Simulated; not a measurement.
Two isomers of C3H5B: A = `CB1C=C1`, B = `B1C=CC1`.

Isolated molecules relaxed with PBE0-D4/def2-TZVP; ΔE leaves out vibrations. CBS: MP2 limit from def2 TZ/QZ plus the TZ coupled-cluster correction, frozen cores. Functionals use def2-TZVPP. B3LYP here is the variant with VWN-RPA as its local correlation; programs differ in this.

(1) Which is lower in electronic energy at CCSD(T)/CBS, and by how much? (An estimate is asked.)

(2) Give E(B) − E(A) in kcal/mol with PBE0-D4, ωB97M-V, B3LYP, LDA (SPW92), CCSD(T)/def2-SVP, CCSD(T)/def2-TZVPP, HF/def2-TZVPP. (An estimate is asked.)

(3) Does the order hold for the free energy at 298.15 K (harmonic terms from PBE0-D4)? (Best estimate.)

Largest T1 diagnostic: 0.011.

Results:

(1) Computed: A, by 7.3 kcal/mol.

(2) The calculation gave: PBE0-D4 7.5, ωB97M-V 8.5, B3LYP 10.1, LDA (SPW92) 4.6, CCSD(T)/def2-SVP 7.0, CCSD(T)/def2-TZVPP 7.4, HF/def2-TZVPP 13.3. None reverses the order clearly.

(3) Computed: Yes: G(B) − G(A) = +9.1 kcal/mol. Modes under 60 cm⁻¹, often nearly free rotors, make the harmonic entropy too high.

Leaving LDA and LC-ωPBE aside and taking each functional with its dispersion term where it has one, the values, not all of them listed here, spread over 4.0 kcal/mol, from revPBE-D4 to BHLYP-D4. LDA lies −2.4 kcal/mol from PBE without D4. From BLYP to BHLYP (50 % exact exchange), in def2-TZVPP and without D4, E(B) − E(A) moves by +0.9 kcal/mol.

Wall-clock times of runs on species here (9 atoms): revPBE-D4/def2-TZVPP single point (2 runs), 1.4 to 2 s each; BHLYP-D4/def2-TZVPP single point (2 runs), 1.8 to 2.8 s each; wB97M-V/def2-TZVPP single point (2 runs), 6.5 to 12 s each; PBE0-D4/def2-TZVP vibrational analysis (2 runs), 82 s to 1.8 min each. They ran on 2 threads of Arm Neoverse V1 or Intel Xeon Platinum 8375C. The hosts were shared, and the program was a development build.
